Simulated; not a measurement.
Input (CAM-B3LYP/def2-TZVPD):

Input:
```yaml
crystal:
  periodic: [false, false, false]
  atoms:
    - {symbol: Ge, position_ang: [-0.03721180, -0.02889938, 0.04351194]}
    - {symbol: O, position_ang: [1.23717138, 0.29495245, -1.01494530]}
    - {symbol: O, position_ang: [-1.33526647, -0.13651414, 0.97754030]}
    - {symbol: H, position_ang: [1.97553829, -0.34272630, -1.09314226]}
basis:
  gaussian:
    orbitals: def2-TZVPD
hamiltonian:
  xc: {name: CAM-B3LYP}
total_charge: 1
output: {forces: true}
```

Output:

```
Functional definition: CAM-B3LYP
integrals: 0.07 GiB planned
833 factors; their error is unknown
integrals: 0.10 GiB planned
239 factors; integrals over basis functions are off by at most 1.1e-4 eV
mean field: 0.62 GiB planned
mean field evaluation 1: about -60597.5019 eV, gradient 1.2e2 eV
mean field evaluation 2: about -60495.2516 eV, gradient 2.2e2 eV
mean field evaluation 4: about -60621.2742 eV, gradient 2.1e1 eV
mean field evaluation 8: about -60621.9731 eV, gradient 2.6e-1 eV
mean field evaluation 16: about -60622.1535 eV, gradient 5.4e-4 eV
mean field -60622.15354407 eV, -2227.8230515729 hartree, gradient 3.5e-5 eV, S^2 0.000000; 0 other end points of the search recorded, 0 dependent functions left out
the calculation of the forces begins
reference -60622.15365225 eV, -2227.8230555488 hartree; 24, 24 occupied and 119, 119 virtual orbitals, 833 factors
Total energy: -60622.15365225 eV, -2227.8230555488 hartree
Atom 0 at    -0.037212    -0.028899     0.043512 Å, force    -0.161878     0.122924     0.028087 eV/Å
Atom 1 at     1.237171     0.294952    -1.014945 Å, force    -0.363295    -0.196992     0.369599 eV/Å
Atom 2 at    -1.335266    -0.136514     0.977540 Å, force     0.545916     0.020516    -0.376779 eV/Å
Atom 3 at     1.975538    -0.342726    -1.093142 Å, force    -0.020744     0.053552    -0.020907 eV/Å
Dipole moment:     0.774064    -0.217591    -0.374314 e Å
```

It need not be the lowest isomer of its formula.
